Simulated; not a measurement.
`[KH]` + `CC(=N)[SeH]` → `[CH3][K]` + `N=C[SeH]`  (redistribution)

Program: an electronic-structure code. Geometries: PBE0-D4/def2-TZVP. ΔE: electronic, gas phase. CCSD(T)/CBS adds triple-zeta CCSD(T) − MP2 to the extrapolated MP2 energy (def2 sets, frozen cores). DFT in def2-TZVPP. HSE06 is defined as in plane-wave codes. For K, Se outer-core shells are correlated without core-valence functions, which leaves a few kJ/mol of doubt a bond. Scalar relativity is left out up to krypton. One conformer a species, not always the lowest.

```json
{"level": "LDA (SPW92)", "ΔE (kcal/mol)": "9.1"}
{"level": "HSE06-D4", "ΔE (kcal/mol)": "7.6"}
{"level": "B2PLYP", "ΔE (kcal/mol)": "4.7"}
{"level": "CAM-B3LYP", "ΔE (kcal/mol)": "6.4"}
{"level": "RPA@PBE/def2-TZVPP", "ΔE (kcal/mol)": "4.8"}
{"level": "HF/def2-SVP", "ΔE (kcal/mol)": "10.9"}
{"level": "SCS-MP2/def2-QZVPP", "ΔE (kcal/mol)": "5.2"}
{"level": "CCSD/CBS(def2)", "ΔE (kcal/mol)": "5.8"}
```

(1) What does CCSD(T)/CBS give? (An estimate is asked.)

Largest T1 diagnostic among the species: 0.017.

Results:

(1) The program gave: +5.7 kcal/mol. The listed levels differ from it by 3.4, 1.9, -1.0, 0.7, -0.9, 5.2, -0.5, 0.1 kcal/mol.

The D4 term adds +2.2 kcal/mol with B3LYP and +1.2 kcal/mol with PBE0; it sums over pairs of atoms, weighted by their polarisabilities, and B3LYP, whose exchange is more repulsive, gets the larger term. At CCSD(T), def2-SVP lies +3.6 kcal/mol from the extrapolated value and def2-TZVPP +0.3 kcal/mol.

B3LYP here is the variant with VWN-RPA as its local correlation; programs differ in this.

CCSD(T)/CBS has its own doubt, a few kJ/mol and more with outer-core shells, so smaller differences from it don't rank the levels.

Wall times of runs on species here (2 to 9 atoms): CCSD(T)/def2-SVP single point (4 runs), 0.5 to 4.2 s each on 2 to 4 threads; HSE06-D4/def2-TZVPP single point, 2.1 s on 2 threads; CCSD(T)/def2-TZVPP single point (4 runs), 1.5 to 86 s each on 2 to 4 threads; PBE0-D4/def2-TZVP vibrational analysis (4 runs), 10 to 84 s each on 2 to 4 threads. They ran on AMD EPYC 7R13 or Arm Neoverse V2 (where recorded). Some hosts were shared, so the times are rough. The program was a development build.
